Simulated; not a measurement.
Species: I+. Configuration: [Kr] 4d9.75 5s2 5p4 6p0.25 (fractional occupations, a model configuration). Method: scalar-relativistic Kohn-Sham, r2SCAN, spin-unpolarised, spherical densities, finite nucleus; meta-GGA in the generalised Kohn-Sham scheme; Fermi nuclear charge, rms radius 4.75 fm; computed with a radial shooting solver on a logarithmic mesh with Libxc functionals.

Unscreened Slater integrals over Kohn-Sham orbitals (cm^-1).

| integral | value |
|---|---|
| F0(6p,6p) | 28274 |
| F2(6p,6p) | 15906 |
| F0(6p,5p) | 35418 |
| F2(6p,5p) | 7057.3 |
| G0(6p,5p) | 1247.9 |
| G2(6p,5p) | 1650.0 |
| F0(6p,5s) | 35817 |
| G1(6p,5s) | 2053.7 |
| F0(6p,4d) | 36873 |
| F2(6p,4d) | 2615.6 |
| G1(6p,4d) | 591.91 |
| G3(6p,4d) | 578.12 |
| F0(5p,5p) | 87342 |
| F2(5p,5p) | 47084 |
| F0(5p,5s) | 94174 |
| G1(5p,5s) | 62475 |
| F0(5p,4d) | 109590 |
| F2(5p,4d) | 29850 |
| G1(5p,4d) | 9144.9 |
| G3(5p,4d) | 8487.5 |
| F0(5s,5s) | 103430 |
| F0(5s,4d) | 126800 |
| G2(5s,4d) | 15137 |
| F0(4d,4d) | 216530 |
| F2(4d,4d) | 109830 |
| F4(4d,4d) | 72956 |

Derived for the open shells (J is the average intra-shell exchange parameter used in DFT+U). 4d: Racah B = F2/49 - 5 F4/441 = 1414 cm^-1, C = 35 F4/441 = 5790 cm^-1, C/B = 4.09, F4/F2 = 0.664, J = (F2 + F4)/14 = 13060 cm^-1. 5p: J = F2/5 = 9417 cm^-1. 6p: J = F2/5 = 3181 cm^-1.

Time and hardware: the calculation behind this needed 0.15 s of wall time on one thread (processor not recorded).
